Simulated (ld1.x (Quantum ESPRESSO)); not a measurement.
**Pseudopotential generation for indium: TM semilocal, PBEsol, scalar-relativistic.**

| Item | Value |
| --- | --- |
| Element | indium (In) |
| Generator | ld1.x (Quantum ESPRESSO) 7.5 |
| Type | norm-conserving Troullier–Martins (semilocal form) |
| Functional | PBEsol |
| Relativity | scalar-relativistic |
| Frozen core | [Ar] 3d10 |
| Valence charge | 21 |
| Reference configuration | 4s2 4p6 4d10 5s1 5p0 (charge +2) |
| Partial waves | 4p (bound): rc 1.05 bohr; 4d (bound): rc 1.35 bohr; 4f channel at 0.4 Ry: rc 1.40 bohr; 4s (bound): rc 0.85 bohr |
| Local potential | the s channel |
| Core correction | none |

Occupied shells without a wave of their own: 5s. They enter only through the test configuration that unscreens the potential.

What the tests gave:

| Item | Value |
| --- | --- |
| Cutoffs needed | 180 Ry and 300 Ry (the cutoffs (Ry, on a coarse ladder) from which the occupation-weighted sum of valence levels, in a spherical-Bessel basis at the reference potential, stays within 10 and 1 mRy of its value at 400 Ry) |
| Ghost test | no extra level below or beside the all-electron valence levels (p, d, f, s tested); the semilocal form is local in each channel, so this says nothing of the separable form that plane-wave codes build from it (spherical-Bessel basis up to 400 Ry, 20 bohr box) |
| Largest excitation error | +291 meV (all-electron minus pseudo) for 4s2 4p6 4d9 5s2 5p1, out of 7 test configurations |

Generation and tests took about 3 s on one core of a shared server CPU.
